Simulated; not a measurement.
Reactions of CH4GeO2S, SMILES `OC(=S)[O][GeH3]`.

Calculated with an electronic-structure code (gas phase, PBE0-D4/def2-TZVP geometries, no zero-point term in ΔE). CCSD(T)/CBS is the MP2 limit (def2-TZVPP, def2-QZVPP) plus CCSD(T) − MP2 in def2-TZVPP, frozen cores. This one scheme is used for every species. For Br, Ge, Se outer-core shells are correlated without core-valence functions, which leaves a few kJ/mol of doubt a bond. Scalar relativity is left out up to krypton. Each species was taken in one conformer, which may not be the lowest.

Task: Order these by ΔE at CCSD(T)/CBS, lowest first. (Estimate.)
A. `OC(=S)[O][GeH3]` → `[OH][GeH]1[O]C[S]1`
B. `OC(=S)[O][GeH3]` + H₂Se → `OC(=S)[SeH]` + `[OH][GeH3]`
C. `OC(=S)[O][GeH3]` → `OC(O)=S` + `[GeH2]`
D. `OC(=S)[O][GeH3]` + CH₄ → `CC(=S)[O][GeH3]` + H₂O
E. `OC(=S)[O][GeH3]` + HBr → `[GeH3][Br]` + `OC(O)=S`
F. `OC(=S)[O][GeH3]` + `NBS` → `NB[S][GeH3]` + `OC(O)=S`
G. `OC(=S)[O][GeH3]` + `OBF` → `FB[O][GeH3]` + `OC(O)=S`
H. `OC(=S)[O][GeH3]` + `O=CO` → `O=C[O][GeH3]` + `OC(O)=S`

Result: A (-110.5 kJ/mol), E (-45.1 kJ/mol), F (-12.3 kJ/mol), H (-0.5 kJ/mol), G (+8.9 kJ/mol), B (+21.3 kJ/mol), D (+32.1 kJ/mol), C (+202.3 kJ/mol).

Largest T1 diagnostic: 0.016, for `O=CO`.

Wall-clock times of runs on species here (2 to 11 atoms): PBE0-D4/def2-TZVPP single point (18 runs), 0.2 to 17 s each; PBE0-D4/def2-TZVP vibrational analysis (16 runs), 0.8 s to 4.2 min each. They ran on 2 to 4 threads of various AMD EPYC, Arm Neoverse and Intel Xeon processors (where recorded). Some hosts were shared, so the times are rough. The program was a development build.
